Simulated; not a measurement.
`[CH3][In]([Cl])[C]#N` + `[OH][InH][F]` → `N#C[O][InH][F]` + `[CH3][InH][Cl]`  (substitution at a C–In bond)

Computed with an electronic-structure code on PBE0-D4/def2-TZVP structures; ΔE is electronic, products minus reactants. CBS: MP2 limit from def2 TZ/QZ plus the TZ coupled-cluster correction, frozen cores. DFT in def2-TZVPP. B3LYP here is the variant with VWN-RPA as its local correlation; programs differ in this. Elements past krypton have def2 core potentials. For In outer-core shells are correlated without core-valence functions, which leaves a few kJ/mol of doubt a bond. One conformer a species, not always the lowest.

| level | ΔE (kJ/mol) |
| --- | --- |
| PBE0-D4 | 66.8 |
| B3LYP-D4 | 70.9 |
| PBE0 | 67.1 |
| HF/CBS(def2) | 75.5 |

What does CCSD(T)/CBS give? (Best estimate.)

Computed: +97.4 kJ/mol. The listed levels differ from it by -30.6, -26.5, -30.3, -21.9 kJ/mol.

Largest T1 diagnostic among the species: 0.017.

In def2-TZVPP, CCSD(T) changes the Hartree–Fock value by +18.3 kJ/mol (the triples alone add +1.3 kJ/mol) and MP2 changes it by +24.5 kJ/mol. From PBE to PBE0 (25 % exact exchange), in def2-TZVPP and without D4, ΔE moves by +3.3 kJ/mol.

CCSD(T)/CBS has its own doubt, a few kJ/mol and more with outer-core shells, so smaller differences from it don't rank the levels.

Wall-clock times of runs on species here (5 to 8 atoms): PBE0-D4/def2-TZVPP single point (4 runs), 1.5 to 4.7 s each on 2 to 4 threads; PBE0-D4/def2-TZVP vibrational analysis (3 runs), 69 s to 2.2 min each on 2 to 4 threads, plus one NVIDIA H100 GPU for one of the runs. They ran on AMD EPYC 7R13 or Arm Neoverse V1 (where recorded). Some hosts and some GPUs were shared with other jobs. The program was a development build.
